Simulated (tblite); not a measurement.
C₄H₁₂AlNS.
Atom-mapped SMILES: `[CH3:1][CH2:2][S:3][AlH:4][N:5]([CH3:6])[CH3:7]` (hydrogens: H8, H9, H10 on C1; H11, H12 on C2; H13 on Al4; H14, H15, H16 on C6; H17, H18, H19 on C7)

Computed with GFN2-xTB (tblite), gas phase: L-BFGS steps from a force-field or distance-geometry start until the largest atomic force falls under 0.01 eV/Å.

Step 27: E = -597.5248 eV
```
atom  x, y, z in Å  |  force x, y, z in eV/Å
C1      3.6410    0.3966   -0.3947   -0.011   0.015   0.019
C2      2.7047   -0.7487   -0.0283    0.233   0.074  -0.165
S3      1.4286   -0.2156    1.1982   -0.041   0.101   0.024
Al4    -0.3673   -0.7649    0.0537    0.004  -0.105  -0.135
N5     -1.9366    0.1011   -0.0191    0.026  -0.046   0.048
C6     -2.8932   -0.0697   -1.0998    0.073   0.009   0.062
C7     -2.4277    0.9413    1.0654    0.063  -0.055  -0.099
H8      3.0852    1.2728   -0.7284   -0.044  -0.109  -0.020
H9      4.3213    0.0926   -1.1944   -0.116  -0.026   0.117
H10     4.2337    0.6934    0.4687   -0.051  -0.043   0.001
H11     2.2154   -1.1496   -0.9228   -0.091   0.011   0.057
H12     3.2609   -1.5535    0.4472    0.035  -0.023   0.032
H13    -0.2329   -2.0842   -0.7354    0.001   0.122  -0.042
H14    -2.5377   -0.8663   -1.7558   -0.012   0.000   0.018
H15    -2.9915    0.8474   -1.6938   -0.062   0.005   0.055
H16    -3.8791   -0.3424   -0.7090    0.025  -0.026  -0.044
H17    -3.2692    0.4637    1.5793   -0.022   0.021   0.028
H18    -1.6057    1.0753    1.7735   -0.067   0.065   0.062
H19    -2.7598    1.9199    0.7032    0.059   0.011  -0.018
```

Step 28: E = -597.5299 eV
```
atom  x, y, z in Å  |  force x, y, z in eV/Å
C1      3.6400    0.3942   -0.3953    0.002   0.038   0.023
C2      2.7098   -0.7494   -0.0296    0.095   0.023  -0.048
S3      1.4321   -0.2207    1.2078   -0.007   0.072  -0.065
Al4    -0.3643   -0.7562    0.0507    0.031  -0.088  -0.081
N5     -1.9415    0.0964   -0.0168    0.004  -0.060   0.038
C6     -2.8988   -0.0737   -1.0984    0.071   0.036   0.061
C7     -2.4285    0.9419    1.0655    0.054  -0.036  -0.075
H8      3.0796    1.2630   -0.7342   -0.041  -0.038  -0.043
H9      4.3249    0.0875   -1.1871   -0.080  -0.030   0.043
H10     4.2288    0.6934    0.4679   -0.029  -0.001   0.050
H11     2.2110   -1.1458   -0.9207   -0.068  -0.017   0.060
H12     3.2706   -1.5513    0.4453    0.002  -0.048   0.017
H13    -0.2206   -2.0685   -0.7424   -0.002   0.095  -0.066
H14    -2.5386   -0.8636   -1.7605   -0.015   0.000   0.035
H15    -2.9974    0.8479   -1.6871   -0.082  -0.025   0.071
H16    -3.8868   -0.3542   -0.7121    0.095   0.001  -0.050
H17    -3.2759    0.4711    1.5807    0.031   0.061  -0.013
H18    -1.6057    1.0732    1.7756   -0.099   0.047   0.034
H19    -2.7485    1.9243    0.6983    0.040  -0.030   0.010
```

Step 29: E = -597.5332 eV
```
atom  x, y, z in Å  |  force x, y, z in eV/Å
C1      3.6397    0.3936   -0.3950    0.002   0.035   0.024
C2      2.7145   -0.7494   -0.0314   -0.039  -0.023   0.052
S3      1.4321   -0.2205    1.2098    0.028   0.047  -0.113
Al4    -0.3629   -0.7550    0.0474    0.042  -0.038  -0.029
N5     -1.9435    0.0917   -0.0143    0.006  -0.061   0.034
C6     -2.9000   -0.0754   -1.0962    0.067   0.018   0.025
C7     -2.4282    0.9412    1.0646    0.036  -0.011  -0.033
H8      3.0760    1.2569   -0.7370   -0.046   0.024  -0.055
H9      4.3247    0.0848   -1.1825   -0.023  -0.034  -0.025
H10     4.2261    0.6927    0.4679   -0.009   0.034   0.085
H11     2.2075   -1.1436   -0.9186   -0.037  -0.032   0.053
H12     3.2760   -1.5501    0.4451   -0.018  -0.054   0.004
H13    -0.2155   -2.0594   -0.7473    0.000   0.043  -0.101
H14    -2.5389   -0.8620   -1.7618   -0.007  -0.001   0.035
H15    -3.0002    0.8476   -1.6816   -0.076  -0.006   0.062
H16    -3.8889   -0.3592   -0.7160    0.087  -0.001  -0.019
H17    -3.2783    0.4762    1.5824    0.042   0.066  -0.036
H18    -1.6077    1.0737    1.7767   -0.079   0.033   0.035
H19    -2.7420    1.9251    0.6955    0.024  -0.038   0.003
```

Step 30: E = -597.5361 eV
```
atom  x, y, z in Å  |  force x, y, z in eV/Å
C1      3.6388    0.3935   -0.3942   -0.002   0.020   0.017
C2      2.7180   -0.7507   -0.0317   -0.123  -0.054   0.119
S3      1.4352   -0.2217    1.2133    0.032   0.029  -0.136
Al4    -0.3586   -0.7515    0.0436    0.045   0.017   0.020
N5     -1.9416    0.0917   -0.0150    0.008  -0.056   0.021
C6     -2.9002   -0.0762   -1.0941    0.031   0.002   0.001
C7     -2.4267    0.9412    1.0619    0.008   0.016   0.027
H8      3.0712    1.2512   -0.7427   -0.032   0.046  -0.046
H9      4.3248    0.0808   -1.1777    0.016  -0.022  -0.055
H10     4.2214    0.6944    0.4705   -0.010   0.053   0.075
H11     2.2024   -1.1429   -0.9151   -0.005  -0.038   0.043
H12     3.2806   -1.5523    0.4434   -0.035  -0.040  -0.008
H13    -0.2086   -2.0484   -0.7533    0.004  -0.007  -0.134
H14    -2.5403   -0.8610   -1.7621    0.012  -0.001   0.023
H15    -3.0106    0.8466   -1.6783   -0.047  -0.004   0.068
H16    -3.8876   -0.3657   -0.7143    0.088  -0.001   0.006
H17    -3.2804    0.4793    1.5777    0.047   0.066  -0.053
H18    -1.6119    1.0731    1.7804   -0.053   0.018   0.026
H19    -2.7354    1.9278    0.6954    0.015  -0.043  -0.014
```

**Question.** Estimate the geometry and energy of step 31. (The exact step hangs on the optimiser's Hessian estimate; all steps are aligned on step 30, rigid shifts and turns removed.)

**Answer.** E = -597.5398 eV, largest force 0.223 eV/Å
```
atom  x, y, z in Å  |  force x, y, z in eV/Å
C1      3.6376    0.3937   -0.3929   -0.015  -0.016   0.004
C2      2.7205   -0.7528   -0.0304   -0.162  -0.060   0.141
S3      1.4392   -0.2226    1.2146    0.018   0.027  -0.110
Al4    -0.3526   -0.7467    0.0387    0.027   0.058   0.057
N5     -1.9406    0.0877   -0.0136    0.019  -0.031   0.018
C6     -2.9000   -0.0778   -1.0914    0.005  -0.026  -0.026
C7     -2.4247    0.9410    1.0597   -0.018   0.039   0.065
H8      3.0654    1.2451   -0.7508   -0.003   0.047  -0.020
H9      4.3248    0.0757   -1.1727    0.046  -0.001  -0.060
H10     4.2155    0.6975    0.4748   -0.025   0.067   0.036
H11     2.1965   -1.1430   -0.9098    0.031  -0.044   0.027
H12     3.2849   -1.5555    0.4420   -0.048  -0.025  -0.014
H13    -0.2000   -2.0345   -0.7640    0.011  -0.052  -0.165
H14    -2.5416   -0.8597   -1.7632    0.037   0.006   0.009
H15    -3.0225    0.8457   -1.6712   -0.005   0.013   0.061
H16    -3.8855   -0.3739   -0.7147    0.053  -0.016   0.053
H17    -3.2827    0.4866    1.5740    0.026   0.043  -0.060
H18    -1.6178    1.0735    1.7854    0.001  -0.002   0.025
H19    -2.7260    1.9293    0.6934    0.001  -0.028  -0.041
```

The energy changes by -0.0037 eV. The first-order estimate −F·Δx gives -0.0050 eV and the mean of the old and new forces, exact on a quadratic surface, -0.0037 eV. The step makes an angle of 68° with the force vector and moves no atom by more than 0.020 Å.

The cost below is that of the whole relaxation. Hardware: one thread of an Arm Neoverse V1, shared host with 32 logical CPUs at a one-minute load of 31. Cost: 0.87 s wall.
